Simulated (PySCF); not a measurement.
Species: C₈H₁₃NP (charge +1).
Geometry (GFN2-xTB, Å), atoms numbered from 1 in this order:
```xyz
23
C8H13NP angstrom
C     -2.3288    0.7292   -1.0770
C     -2.1399   -0.1179    0.1795
P     -0.5859   -1.0565    0.0944
C     -0.4021   -2.1485    1.5210
C      0.8357    0.0369   -0.0918
C      1.6124    0.0022   -1.2459
C      2.6873    0.8815   -1.3239
N      2.9916    1.7307   -0.3635
C      2.2542    1.7631    0.7291
C      1.1552    0.9352    0.9236
H     -1.5208    1.4500   -1.1907
H     -2.3653    0.1056   -1.9684
H     -3.2639    1.2795   -1.0127
H     -2.9612   -0.8305    0.3024
H     -2.1034    0.5131    1.0740
H     -0.6235   -1.8340   -1.0463
H     -0.3461   -1.5525    2.4334
H     -1.2580   -2.8214    1.5830
H      0.5131   -2.7334    1.4244
H      1.3907   -0.6814   -2.0520
H      3.3280    0.9033   -2.1943
H      2.5540    2.4801    1.4804
H      0.5721    0.9928    1.8313
```

Probes without a nucleus sit at each ring's centroid and 1 Å off its mean plane on both sides; NICS is minus the shielding there, NICSzz its component along the normal. Level: GIAO PBE0/pcSseg-1 (PySCF, non-relativistic, gas phase) on the GFN2-xTB geometry, one conformer.

Ring bond lengths (Å), with Mayer bond orders in brackets: C5–C6 1.392 (1.37), C6–C7 1.391 (1.39), C7–N8 1.318 (1.48), N8–C9 1.319 (1.47), C9–C10 1.390 (1.41), C10–C5 1.393 (1.35).

Question: Give the NICS values of each ring in ppm.

Answer: 
```json
{"ring": "C5–C6–C7–N8–C9–C10", "type": "6-membered ring with N; formal bonds all aromatic", "NICS(0)": "-7.0", "NICS(1), two faces": "-11.2 / -11.2", "NICS(1)zz, two faces": "-28.1 / -28.3", "rms pucker (Å)": "0.00", "centre to ring atoms, mean (Å)": "1.37"}
```

Question: What can be read from them?

Answer: 
- C5–C6–C7–N8–C9–C10: mean NICS(1)zz -28.2 ppm, shielded, aromatic by this magnetic criterion (flat ring, no four-coordinate atom).

Question: And the bond-length index? HOMA = 1 − mean of α(R − Ropt)² over the ring bonds, with Krygowski's 1993 parameters (CC: Ropt 1.388 Å, α 257.7 Å⁻²; CN: Ropt 1.334 Å, α 93.52 Å⁻²).

Answer: 
- C5–C6–C7–N8–C9–C10: HOMA 0.99; the largest term is that of C7–N8, α(R − Ropt)² = 0.03. The geometric and the magnetic index point the same way.

Question: What is the mean of the two in-plane components of NICS at the second NICS(1) probe listed for ring C5–C6–C7–N8–C9–C10, 1 Å off the ring?

Answer: The isotropic value is a third of the trace: (3 × -11.2 − (-28.3))/2 = -2.6 ppm.

Question: How shielded are the nuclei of the rings and their hydrogens (means over atoms taken as equivalent)?

Answer: 
| atoms | environment | σ isotropic (ppm) | principal values of the symmetric part, first atom (ppm) |
| --- | --- | --- | --- |
| C5 | substituted aromatic carbon | 59.9 | -42.3, 50.8, 171.1 |
| C6 (×2) | aromatic CH carbon | 58.3 | -56.2, 52.1, 172.3 |
| C7 (×2) | aromatic CH next to a ring nitrogen | 26.6 | -82.4, 10.7, 151.5 |
| N8 | pyridine-type nitrogen | -129.9 | -512.7, -192.2, 315.1 |
| H20 (×2) | aromatic hydrogen | 24.21 | 20.7, 21.6, 30.1 |
| H21 (×2) | aromatic hydrogen | 21.92 | 17.9, 21.2, 26.8 |

Timing: the PBE0/pcSseg-1 NMR shielding run behind this (23 atoms in its input) needed 2.3 min of wall time on one thread (processor not recorded).
